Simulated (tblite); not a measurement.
Question: What does the GFN2-xTB structure of `OCCC1=C[SiH2][SiH2]1` look like in three dimensions?

Answer: 
```
atom  x, y, z in Å
O1    -2.291   -0.943    0.756
C2    -2.101    0.426    0.506
C3    -1.118    0.676   -0.648
C4     0.231    0.186   -0.240
C5     0.745   -1.024   -0.523
Si6    2.417   -1.082    0.372
Si7    1.531    1.018    0.885
H8    -1.422   -1.368    0.755
H9    -3.088    0.828    0.266
H10   -1.726    0.931    1.411
H11   -1.476    0.146   -1.535
H12   -1.091    1.746   -0.860
H13    0.253   -1.754   -1.155
H14    3.569   -1.254   -0.521
H15    2.498   -2.148    1.380
H16    2.037    2.269    0.305
H17    1.024    1.360    2.221
```

Any rigid rotation of these coordinates is as good. Atoms count from 1 in this order. The C–C distances run from 1.345 Å (C4=C5, drawn double) to 1.536 Å (C2–C3, drawn single), a spread of 0.191 Å. Si7 (SiH2 silicon) has angles from 74.8° to 123.3°. Of the pairs four or more bonds apart, C4···H8 is among the closest relative to their van der Waals radii: 2.48 Å, 85 % of the sum of Bondi's values. The 4-membered ring C4–C5–Si6–Si7 has internal angles of 74.8° to 105.4° (sum 360°, against 360° for a flat polygon); it is planar, 0.00 Å rms from its mean plane, widest ring torsion 0°.

Bonds between heavy atoms (Å): O1–C2 1.405, C2–C3 1.536, C3–C4 1.492, C4=C5 1.345, C5–Si6 1.897, Si6–Si7 2.337, C4–Si7 1.910.

Structure optimised with GFN2-xTB, isolated species.

Point group: C1 (no symmetry element, even within 0.4 Å). Its GFN2-xTB frequencies are all real (lowest 38 cm⁻¹). One conformer, not necessarily the lowest (H–O1–C2–C3 45°, O1–C2–C3–C4 -65°, C2–C3–C4–C5 95°). 3 starts were optimised and ended at 0.00, 0.89 and 2.42 kcal/mol (GFN2-xTB); the lowest of these is shown.

All values are computed, not measured.

Wall times with 17 atoms in the input: GFN2-xTB geometry optimisation, 0.91 s; GFN2-xTB harmonic vibrations run, 1.1 s. They ran on one thread of Arm Neoverse N1. This isn't a like-for-like benchmark. The hosts were shared, so the times are rough.
